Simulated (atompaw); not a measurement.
## radium PAW (atompaw): all-electron and pseudo phase curves

radium (Ra), PAW, made with atompaw 4.2.0.5 (PBE, scalar-relativistic). Core [Xe] 4f14 5d10, reference 6s2 6p6 6d0 7s1.75 7p0.25. Waves: 6s (bound): rc 2.05 bohr; 7s (bound): rc 2.85 bohr; 6p (bound): rc 3.00 bohr; 7p (bound): rc 3.00 bohr; 6d (bound, empty): rc 3.00 bohr; 6d channel at 3.85 Ry: rc 3.00 bohr. Local part: bessel scheme, radius 2.15 bohr. Core correction: smooth core density matched at 2.52 bohr. Augmentation charge: gaussian compensation charge, radius 2.75 bohr; PAW radius 3.00 bohr; waves and projectors: custom polynom2 7 10 vanderbiltortho.

The phase is arctan(r·u′/u) with u = r·R(r), unwrapped; energies in Ry, scanned from -5 to 5 Ry. A pole is an energy at which the radial function vanishes at the test radius. The pseudo phase is shifted by a multiple of π to meet the all-electron one at the reference energy, and phase errors are pseudo minus all-electron; the curves can meet again beyond the range given. Levels narrower than the energy grid can be missing from the lists of poles.

Task: For each channel, where are the poles, and over which energies does the pseudopotential scatter like the atom?

Result:

```
channel  radius (bohr)  reference energy (Ry)  poles, all-electron  poles, pseudo  unbroken range about the reference energy with phases within 0.05 rad  phase error 1 Ry above the reference energy (rad)
      s           3.02                  -0.26          -2.45, 3.37    -2.45, 1.49                                                              below 0.2                                             -0.285
      p           3.02                  -0.09                -0.79    -0.79, 4.34                                                              below 1.8                                             -0.001
      d           3.02                  -0.11                 1.41           1.41                                                        the whole range                                             +0.001
```

Phases in the d channel:

| E (Ry) | all-electron | pseudo |
| --- | --- | --- |
| -5.00 | 1.423 | 1.417 |
| -4.76 | 1.414 | 1.413 |
| -4.52 | 1.409 | 1.408 |
| -4.28 | 1.403 | 1.403 |
| -4.04 | 1.397 | 1.397 |
| -3.80 | 1.391 | 1.391 |
| -3.56 | 1.384 | 1.384 |
| -3.32 | 1.376 | 1.376 |
| -3.08 | 1.367 | 1.368 |
| -2.84 | 1.357 | 1.358 |
| -2.60 | 1.345 | 1.346 |
| -2.36 | 1.331 | 1.332 |
| -2.12 | 1.315 | 1.315 |
| -1.88 | 1.294 | 1.295 |
| -1.64 | 1.268 | 1.268 |
| -1.40 | 1.233 | 1.234 |
| -1.16 | 1.185 | 1.185 |
| -0.92 | 1.113 | 1.113 |
| -0.68 | 0.994 | 0.994 |
| -0.44 | 0.765 | 0.766 |
| -0.20 | 0.261 | 0.261 |
| 0.04 | -0.542 | -0.542 |
| 0.28 | -1.054 | -1.053 |
| 0.52 | -1.287 | -1.286 |
| 0.76 | -1.411 | -1.410 |
| 1.00 | -1.487 | -1.486 |
| 1.24 | -1.541 | -1.540 |
| 1.48 | -1.583 | -1.582 |
| 1.72 | -1.618 | -1.617 |
| 1.96 | -1.650 | -1.650 |
| 2.20 | -1.682 | -1.681 |
| 2.44 | -1.715 | -1.714 |
| 2.68 | -1.751 | -1.751 |
| 2.92 | -1.796 | -1.795 |
| 3.16 | -1.853 | -1.853 |
| 3.40 | -1.935 | -1.935 |
| 3.64 | -2.065 | -2.065 |
| 3.88 | -2.301 | -2.301 |
| 4.12 | -2.781 | -2.780 |
| 4.36 | -3.505 | -3.503 |
| 4.60 | -4.006 | -4.006 |
| 4.84 | -4.253 | -4.253 |

Cost: the atompaw run behind this needed 9.2 s (wall time) on one thread (processor not recorded).
